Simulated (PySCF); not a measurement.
# 33S chemical shifts

- geometry from GFN2-xTB
- shieldings: GIAO PBE0/pcSseg-1
- code: PySCF
- non-relativistic Hamiltonian, rapidly exchanging positions averaged, isolated molecule, a single conformation

Shieldings were converted by a linear fit to measured shifts: 33S (scatter 33.3 ppm rms vs sulfate, solution or neat liquid). Occasional misses reach two or three times the rms, and more in compound classes unlike the fitted ones.

Problem. Give the 33S shifts of `CC[Si@@H](S)SC`, `CC(C)(C)c1cpcs1`.

Solution. 
```
                                   compound                 environment  δ (ppm)
[CH3:1][CH2:2][Si@@H:3]([SH:4])[S:5][CH3:6]  S5: sulfur bonded to C, Si     -477
[CH3:1][CH2:2][Si@@H:3]([SH:4])[S:5][CH3:6]  S4: sulfur bonded to Si, H     -551
                            CC(C)(C)c1cpcs1        aromatic ring sulfur       -3
```

Problem. Order these by 33S shift, lowest first.
A. CC1=C[P@]1(=S)C1CCC1
B. C[C@H](F)CS(=O)(=O)Cl
C. CC#CP1CCSCC1
D. O[Si@]1(O[SiH3])OCCS1
E. C1=CS[C@@H](c2ccccc2)C1

Solution. A (-554 ppm, sulfur bonded to P), D (-475 ppm, sulfur bonded to C, Si, in a 5-membered ring), C (-291 ppm, sulfide sulfur), E (-145 ppm, sulfide sulfur), B (-1 ppm, sulfonyl sulfur).

Time and hardware: 7 timed runs behind this (PBE0/pcSseg-1 NMR shielding; inputs of 14 to 21 atoms) took 29 to 86 s of wall time each (median 53 s), on one thread of various AMD EPYC, Arm Neoverse and Intel Xeon processors (where recorded). Some hosts were shared with other jobs, which can slow a run.
